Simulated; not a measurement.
Values are calculated unless marked as measured or tabulated.
Kinetic energies: the exact non-interacting value of the Kohn-Sham orbitals and orbital-free approximations, as 100 (|E| - |E exact|)/|E exact|, negative where the magnitude is too small. Species: Nb40+ 1s1; Cs [Xe] 6s1; Hg [Hg]; C2+ [He] 2s2; Og [Rn] 5f14 6d10 7s2 7p6. Level of theory: non-relativistic Kohn-Sham, exchange-only PBE, spin-polarised, spherical densities, point nucleus (a radial shooting solver on a logarithmic mesh with Libxc functionals). Every spin shell is full or empty, so the densities are truly spherical. Functionals are evaluated on that one density, not self-consistently.

exact (hartree): Nb40+ 840.232; Cs 7553.11; Hg 18407.8; C2+ 36.3654; Og 46322.0
Thomas-Fermi: Nb40+ -8.23; Cs -5.17; Hg -4.62; C2+ -10.50; Og -4.08
von Weizsacker: Nb40+ 0.00; Cs -59.72; Hg -64.60; C2+ -9.34; Og -68.94
TF + vW: Nb40+ +91.77; Cs +35.11; Hg +30.78; C2+ +80.16; Og +26.98
TF + vW/9: Nb40+ +2.88; Cs -0.69; Hg -0.69; C2+ -0.42; Og -0.63
LC94: Nb40+ +2.36; Cs +0.05; Hg +0.02; C2+ -0.41; Og +0.03
APBEK: Nb40+ +2.20; Cs +0.09; Hg +0.04; C2+ -0.38; Og +0.04
revAPBEK: Nb40+ +3.10; Cs +0.26; Hg +0.18; C2+ +0.41; Og +0.15
Perdew 92: Nb40+ +2.90; Cs -0.69; Hg -0.68; C2+ -0.40; Og -0.62
Thakkar: Nb40+ +2.55; Cs -0.63; Hg -0.78; C2+ -0.20; Og -0.89
Pearson: Nb40+ -2.22; Cs -0.91; Hg -0.84; C2+ -4.57; Og -0.74
LKT: Nb40+ +62.79; Cs +18.47; Hg +15.91; C2+ +51.77; Og +13.75
PG1: Nb40+ +55.49; Cs +14.48; Hg +12.40; C2+ +44.47; Og +10.68
DePristo-Kress: Nb40+ +3.09; Cs -0.13; Hg -0.20; C2+ -1.80; Og -0.22

Timing: 5 timed runs behind this took 0.04 to 0.34 s of wall time each (median 0.23 s), on one thread (processor not recorded).
